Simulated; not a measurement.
Values are calculated unless marked as measured or tabulated.
All-electron atom: Fm29+ in [Xe] 4f14 5d3.

Level of theory: non-relativistic Kohn-Sham, LDA (Slater exchange, Perdew-Wang correlation), spin-unpolarised, spherical densities, point nucleus; relativity is left out, which matters for an element this heavy (a radial shooting solver on a logarithmic mesh with Libxc functionals).

Energy parts (Ry):
total: -61857.5550
kinetic: 61844.5469
electron-nucleus: -142431.3293
Hartree: 19637.2557
exchange-correlation: -908.0283

Orbitals (lengths in bohr, moments of r in powers of bohr; <r^-3> diverges for s and p1/2; r(90%) holds 90 % of the orbital's charge):
1s: occ. 2; eigenvalue (Ry) -8835.282; r(90%) 0.0269; <r> 0.01512; <r^4> 2.344e-07
2s: occ. 2; eigenvalue (Ry) -1608.320; r(90%) 0.0965; <r> 0.06307; <r^4> 0.00003615
2p: occ. 6; eigenvalue (Ry) -1562.694; r(90%) 0.0856; <r^-3> 36500; <r> 0.05312; <r^4> 0.00002228
3s: occ. 2; eigenvalue (Ry) -460.1519; r(90%) 0.227; <r> 0.1559; <r^4> 0.001127
3p: occ. 6; eigenvalue (Ry) -437.3968; r(90%) 0.219; <r^-3> 8436; <r> 0.1474; <r^4> 0.0009681
3d: occ. 10; eigenvalue (Ry) -394.8115; r(90%) 0.196; <r^-3> 1550; <r> 0.1273; <r^4> 0.0006055
4s: occ. 2; eigenvalue (Ry) -162.7321; r(90%) 0.462; <r> 0.3258; <r^4> 0.01993
4p: occ. 6; eigenvalue (Ry) -151.8862; r(90%) 0.463; <r^-3> 2309; <r> 0.3233; <r^4> 0.01999
4d: occ. 10; eigenvalue (Ry) -131.5794; r(90%) 0.463; <r^-3> 396.3; <r> 0.3156; <r^4> 0.01951
4f: occ. 14; eigenvalue (Ry) -103.2861; r(90%) 0.448; <r^-3> 108.1; <r> 0.2948; <r^4> 0.01678
5s: occ. 2; eigenvalue (Ry) -75.73172; r(90%) 0.854; <r> 0.6148; <r^4> 0.2380
5p: occ. 6; eigenvalue (Ry) -70.94830; r(90%) 0.874; <r^-3> 730.6; <r> 0.6259; <r^4> 0.2593
5d: occ. 3; eigenvalue (Ry) -62.24497; r(90%) 0.916; <r^-3> 118.9; <r> 0.6484; <r^4> 0.3081

The highest occupied level is 5d at -846.89 eV. For comparison, the ionisation energy in NIST's Atomic Spectra Database is 871 eV (theoretical). In exact Kohn-Sham theory the highest level is minus the ionisation energy, but local and semilocal functionals leave it too shallow, through self-interaction and a potential that decays too fast; potentials with the right tail come closer. The electron density at the nucleus is 7.231e+05 e/bohr^3. Virial ratio -V/T = 2.00021. Summed over all electrons, <r^2> = 8.792 bohr^2, which gives a Langevin (diamagnetic) susceptibility term of -6.96 x 10^-6 cm^3/mol.

Beside tabulated values, note that spin-unpolarised runs miss the spin-polarisation part of the exchange energy of open shells.

Timing: the run behind this took 0.11 s of wall time on one thread (processor not recorded).
